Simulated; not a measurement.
Calculated with an electronic-structure code (gas phase, PBE0-D4/def2-TZVP geometries, no zero-point term in ΔE). CCSD(T)/CBS is the MP2 limit (def2-TZVPP, def2-QZVPP) plus CCSD(T) − MP2 in def2-TZVPP, frozen cores. This one scheme is used for every species. DFT in def2-TZVPP. HSE06 is defined as in plane-wave codes. Scalar relativity is left out up to krypton. Each species was taken in one conformer, which may not be the lowest.

Consider the formal exchange of groups at a Zn–O bond: `[OH][Zn][O][SiH3]` + `CCl` → `[OH][Zn][CH2]Cl` + `O[SiH3]`.

Task: Is it downhill or uphill in electronic energy at CCSD(T)/CBS, and by how much? (Estimate.)

Result: Computed: Uphill: ΔE = +75.0 kJ/mol.

Task: What do these levels give: HSE06-D4, LC-ωPBE, MP2/def2-SVP, CCSD(T)/def2-SVP, MP2/CBS(def2), CCSD/CBS(def2)? (Estimate.)

Result: Computed: HSE06-D4 65.6, LC-ωPBE 72.0, MP2/def2-SVP 92.7, CCSD(T)/def2-SVP 92.1, MP2/CBS(def2) 74.4, CCSD/CBS(def2) 78.0 kJ/mol.

Largest T1 diagnostic among the species: 0.016.

From BLYP to BHLYP (50 % exact exchange), in def2-TZVPP and without D4, ΔE moves by +12.7 kJ/mol. At CCSD(T), def2-SVP lies +17.1 kJ/mol from the extrapolated value and def2-TZVPP +1.1 kJ/mol.

Wall times of runs on species here (5 to 8 atoms): CCSD(T)/def2-SVP single point (2 runs), 0.4 to 0.45 s each on 2 threads; PBE0-D4/def2-TZVP vibrational analysis (4 runs), 16 s to 2.5 min each on 2 to 4 threads. The processor was Arm Neoverse V2 (where recorded). Some hosts were shared, and the program was a development build.
